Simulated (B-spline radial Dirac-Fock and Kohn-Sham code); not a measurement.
# EELS cross sections of the At N3 (4p3/2) edge

System: the At atom, [Xe] 4f14 5d10 6s2 6p5. Calculated with a radial atomic solver, using the first Born approximation with generalised oscillator strengths from a Dirac-Hartree-Slater potential (longitudinal and transverse terms; continuum final states only, so no white lines or fine structure). The edge is taken at 740.0 eV (tabulated value).

Generalised oscillator strength df/dE of the whole subshell in 10⁻³ per eV, against momentum transfer:

| q (1/a₀) | 50 eV above | 65 eV above | 100 eV above | 200 eV above |
| --- | --- | --- | --- | --- |
| 0.0400 | 1.64 | 1.63 | 1.57 | 1.42 |
| 0.0695 | 1.64 | 1.63 | 1.57 | 1.42 |
| 0.121 | 1.64 | 1.63 | 1.57 | 1.42 |
| 0.210 | 1.65 | 1.63 | 1.57 | 1.42 |
| 0.365 | 1.65 | 1.63 | 1.57 | 1.42 |
| 0.634 | 1.64 | 1.63 | 1.58 | 1.43 |
| 1.10 | 1.63 | 1.62 | 1.58 | 1.45 |
| 1.91 | 1.58 | 1.58 | 1.57 | 1.53 |
| 3.33 | 1.38 | 1.40 | 1.50 | 1.71 |
| 5.78 | 1.03 | 1.04 | 1.17 | 1.68 |
| 10.0 | 0.392 | 0.389 | 0.414 | 0.586 |
| 17.5 | 0.0285 | 0.0280 | 0.0289 | 0.0343 |
| 30.3 | 0.00113 | 0.00113 | 0.00116 | 0.00130 |

As q goes to zero the values tend to the optical oscillator strength. At 200 eV above the edge the largest value on this grid is at q = 3.33 per a₀; a free electron at rest would take up the loss of 940 eV at q = 8.31 per a₀, where the Bethe ridge forms once the loss is well above the edge energy.
